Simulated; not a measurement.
These are the eigenvalues of the occupied orbitals of an atom or ion with whole-number occupations (hartree). Calculated with a radial shooting solver on a logarithmic mesh with Libxc functionals: non-relativistic Kohn-Sham, LB94 model potential, spin-polarised, spherical densities, point nucleus.

| orbital | eigenvalue |
|---|---|
| 1s down | -4337.292 |
| 1s up | -4337.289 |
| 2s up | -787.9620 |
| 2s down | -787.9398 |
| 2p up | -765.5062 |
| 2p down | -765.4942 |
| 3s up | -224.6374 |
| 3s down | -224.6300 |
| 3p up | -213.4112 |
| 3p down | -213.3991 |
| 3d up | -192.3898 |
| 3d down | -192.3635 |
| 4s up | -79.05568 |
| 4s down | -79.04469 |
| 4p up | -73.70254 |
| 4p down | -73.68984 |
| 4d up | -63.68679 |
| 4d down | -63.67157 |
| 4f up | -49.75110 |
| 4f down | -49.73837 |
| 5s up | -36.69494 |
| 5s down | -36.63896 |
| 5p up | -34.36440 |
| 5p down | -34.30338 |
| 5d up | -30.13587 |

Which element is it, and in what charge state? The configuration may be excited. Open shells, if any, are filled with parallel spins first.

Answer. Z = 99, einsteinium, charge +28: Es28+ in [Xe] 4f14 5d3. The list shows which subshells hold electrons but not how many an open one holds; the 1s level, -4337.3 hartree, gives Z - s = 93.1 by -(Z - s)^2/2, which with screening narrows Z to a few neighbours, and the depths of the outer levels then fix element, charge and occupations together.

The run behind this needed 0.3 s of wall time on one thread (processor not recorded).
